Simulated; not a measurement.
Exchange energies: the exact (Fock) value of the Kohn-Sham orbitals and density-functional approximations, as 100 (|E| - |E exact|)/|E exact|, negative where the magnitude is too small. Species: No2+ [Rn] 5f14; Mo+ [Kr] 4d5; Ac2+ [Rn] 7s1; Ra [Rn] 7s2; As4+ [Ar] 3d10 4s1. Calculated with a radial shooting solver on a logarithmic mesh with Libxc functionals: non-relativistic Kohn-Sham, PBE, spin-polarised, spherical densities, point nucleus. Every spin shell is full or empty, so the densities are truly spherical. Functionals are evaluated on that one density, not self-consistently.

exact (hartree): No2+ -511.509; Mo+ -119.696; Ac2+ -408.069; Ra -401.304; As4+ -80.1904
LDA: No2+ -3.36; Mo+ -5.21; Ac2+ -3.67; Ra -3.69; As4+ -5.71
PBEsol: No2+ -1.59; Mo+ -2.40; Ac2+ -1.77; Ra -1.77; As4+ -2.54
RPBE: No2+ -0.20; Mo+ -0.20; Ac2+ -0.27; Ra -0.27; As4+ -0.04
PW91: No2+ +0.07; Mo+ 0.00; Ac2+ 0.00; Ra 0.00; As4+ +0.09
WC: No2+ -0.52; Mo+ -0.92; Ac2+ -0.63; Ra -0.64; As4+ -0.95
AM05: No2+ -3.21; Mo+ -4.82; Ac2+ -3.50; Ra -3.51; As4+ -5.19
SCAN: No2+ +0.02; Mo+ +0.22; Ac2+ 0.00; Ra 0.00; As4+ +0.29
MS2: No2+ -0.65; Mo+ -0.51; Ac2+ -0.71; Ra -0.71; As4+ -0.34
Tao-Mo: No2+ -0.79; Mo+ -0.74; Ac2+ -0.87; Ra -0.87; As4+ -0.57
TASK: No2+ -1.62; Mo+ -2.33; Ac2+ -1.79; Ra -1.80; As4+ -2.42

Run times: 5 timed runs behind this took 0.15 to 0.32 s of wall time each (median 0.29 s), on one thread of Arm Neoverse V2. The hosts were shared, so the times are rough.
